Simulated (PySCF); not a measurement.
These are ωB97X-D3(BJ)/def2-TZVP // B3LYP-D3(BJ)/def2-TZVP (PySCF) values and carry that method's errors. Gas-phase values, no solvent. One relaxed conformer stands for a flexible species; it need not be the lowest. Excitations are Tamm–Dancoff values on a coarser integration grid. The basis has no diffuse functions, so Rydberg states are missing or too high.

Reference species (SMILES): `BBCN` (neutral, multiplicity 1).

```yaml
HOMO–LUMO gap: 9.57 eV
S1 excitation (TDA): 4.67 eV
T1 excitation (TDA): 4.18 eV
S1–T1 gap (TDA): 0.49 eV
```

After one change: the HOMO–LUMO gap rises by 1.52 eV; the S1 excitation (TDA) goes up by 0.29 eV; the T1 excitation (TDA) increases by 0.09 eV; the S1–T1 gap (TDA) increases by 0.20 eV.

Question: What was changed between the two runs? The new species is one of these.
(A) `BC(B)N`
(B) `CBBN` (C–B–B–N torsion 93°)
(C) `BN(B)C`
(D) `BCNB`

Answer: B, `CBBN` (C–B–B–N torsion 93°)
